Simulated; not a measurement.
Values are calculated unless marked as measured or tabulated.
Q: Excited configurations of Rn+: one electron is placed in a higher orbital outside [Hg] 6p4. The ground configuration is [Hg] 6p5. Level of theory: Dirac Kohn-Sham, BLYP, spin-unpolarised, spherical densities, finite nucleus; open shells fill j = l - 1/2 first; Fermi nuclear charge, rms radius 5.6915 fm (a radial shooting solver on a logarithmic mesh with Libxc functionals). Excitation = E - E(ground); binding = E(ion) - E, where the ion is the core of charge +2; n* = 2/sqrt(2 binding) in atomic units, and the quantum defect is n - n*.

| outer orbital | excitation (eV) | binding (eV) | n* | quantum defect | eigenvalue (eV) | <r> (bohr) |
|---|---|---|---|---|---|---|
| 6f5/2 | 16.002 | 2.903 | 4.330 | 1.670 | -2.024 | 11.19 |
| 7s1/2 | 9.515 | 9.389 | 2.408 | 4.592 | -7.095 | 4.620 |
| 7d3/2 | 14.820 | 4.085 | 3.650 | 3.350 | -3.059 | 8.944 |

Estimate the row for 5f5/2.

A: excitation (eV) 14.989; binding (eV) 3.916; n* 3.728; quantum defect 1.272; eigenvalue (eV) -2.320; <r> (bohr) 6.659. The Delta-SCF ionisation energy is 18.905 eV (NIST Atomic Spectra Database: 19.0 eV, theoretical). Self-interaction in the functional shifts the binding energies and quantum defects, so they are the method's values and not measured ones. Spin polarisation and multiplet splitting are left out, so open shells lie too high by an amount that depends on their filling.

Beside tabulated values, note that spin-unpolarised runs miss the spin-polarisation part of the exchange energy of open shells.

Time and hardware: 6 timed runs behind this took 0.22 to 0.48 s of wall time each (median 0.26 s), on one thread (processor not recorded).
